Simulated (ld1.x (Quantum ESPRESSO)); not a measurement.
# Configuration tests for At (TM)

astatine, norm-conserving Troullier–Martins (Kleinman–Bylander form), made with ld1.x (Quantum ESPRESSO) 7.5 (LDA (PZ), scalar-relativistic). Core [Xe] 4f14 5d10, reference 6s2 6p3 (charge +2). Waves: 6s (bound): rc 1.40 bohr; 6p (bound): rc 2.15 bohr. Local part: all-electron potential smoothed inside 1.30 bohr (lloc = -1). Core correction: a·sin(br)/r model core inside 1.54 bohr.

Energies are relative to the spin-unpolarised reference configuration 6s2 6p3; without spin polarisation the order of configurations can differ from experiment. Spin-polarised rows fill each open shell by Hund’s rule, majority spin first.

Give the all-electron excitation energy and the error of the potential for: 6s2 6p5; 6s2 6p4; 6s2 6p2; 6s1 6p5; 6s2 6p1; 6s1 6p6; 6s2 6p5.3; 6s2 6p3 (spin-polarised); 6s2 6p5 (spin-polarised).

| valence configuration | charge | ΔE all-electron (eV) | error AE − PS (meV) |
| --- | --- | --- | --- |
| 6s2 6p5 | 0 | -29.654 | -5.3 |
| 6s2 6p4 | +1 | -18.962 | +1.5 |
| 6s2 6p2 | +3 | 27.955 | -31 |
| 6s1 6p5 | +1 | -5.321 | -21 |
| 6s2 6p1 | +4 | 65.477 | -124 |
| 6s1 6p6 | 0 | -16.672 | -16 |
| 6s2 6p5.3 | -0.3 | -31.384 | -7.1 |
| 6s2 6p3 (spin-polarised) | +2 | -1.360 | +11 |
| 6s2 6p5 (spin-polarised) | 0 | -29.764 | -4.2 |

Levels in the configuration 6s1 6p5:

| level | all-electron (eV) | pseudo (eV) |
| --- | --- | --- |
| 6s | -29.196 | -29.261 |
| 6p | -15.399 | -15.402 |

Note: ghost states, extra bound levels that the all-electron valence spectrum of the same l lacks: s at -186.1 eV, p at -107.7 eV, d at -70.6 eV. A true bound ghost makes a file unfit for plane-wave use.

The run behind this needed 2.3 s on one thread (processor not recorded).
